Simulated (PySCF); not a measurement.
These are PBE-D3(BJ)/def2-TZVP // B3LYP-D3(BJ)/def2-TZVP run with PySCF values and carry that method's errors. Gas-phase values, no solvent. 

Reference species (SMILES): `[AlH2][O+]` (charge +1, multiplicity 3).

| Item | Result |
|---|---|
| highest occupied spin orbital | -14.60 eV |

After a change of species (still charge +1, multiplicity 3): the highest occupied spin orbital rises to -13.14 eV.

Question: Which change was made? The new species is one of these.
(A) `N#C[S+]`
(B) `[OH+]`
(C) `C#C[S+]`
(D) `C=C[S+]`

Answer: D, `C=C[S+]`
